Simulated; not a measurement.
One elementary step

Start structure (GeH2Cl2O, singlet), relaxed at PBE0-D4/def2-TZVP:

Ge1  (1.387, -0.191, 0.952)
O2  (-0.134, -0.156, 0.005)
H3  (-0.656, 1.184, -1.133)
Cl4  (-0.925, 2.190, -1.911)
Cl5  (1.047, -2.115, 1.960)
H6  (-0.719, -0.912, 0.127)
(Å)

The step: GeHClO ([OH][Ge][Cl]) + HCl → GeH₂Cl₂O ([OH2][Ge]([Cl])[Cl]); bonds formed: Ge1–Cl4, O2–H3; bonds broken: H3–Cl4; bonds weakened to dative contacts: Ge1–O2. Basis: def2-TZVPP and def2-QZVPP; cores frozen in the correlated methods. Filled d shells of the heavier atoms are correlated. The def2 sets are not built for correlating such inner shells, so the correlated values are less sure here. Extrapolation: Hartree–Fock as exp(−7.88 √X), correlation as X^−2.97. Energies below are by CCSD(T) at an estimated basis limit (MP2 extrapolated from triple and quadruple zeta, plus CCSD(T) − MP2 in triple zeta).

What are the electronic barrier and the energy of the step, from the start structure to the end structure? (Judge from chemistry; the value comes from the calculation.)

By the calculation: Barrier 0.249 eV; step energy -0.656 eV (downhill); reverse barrier, their difference, 0.905 eV. Barrier and step energy count from the start structure, the reverse barrier from the end structure.

The saddle point: One imaginary mode of 328i cm⁻¹.
```csv
pair,start (Å),saddle (Å),end (Å)
Ge1–Cl4,4.38,2.76,2.24
O2–H3,1.83,1.46,0.97
Ge1–O2,1.79,1.88,2.22
H3–Cl4,1.30,1.40,2.58
```

Zero-point energy (harmonic, PBE0-D4): ZPE is 0.640 eV at the start and 0.613 eV at the saddle, so the barrier goes from 0.249 to 0.222 eV.

No T1 diagnostic of these runs exceeds 0.014.

Labels in which every atom is bracketed show which atoms are joined, not bond orders.

For scale, one of the runs: CCSD(T)/def2-TZVPP, 191 basis functions, launched by `dft run in.yaml --threads 4 --pin off --events-out ev --progress --plain --max-ram 9574MiB`. Hardware: 4 CPU threads of an Intel Xeon Platinum 8259CL, shared host. Wall time 45 s; peak host memory 2.1 GiB.
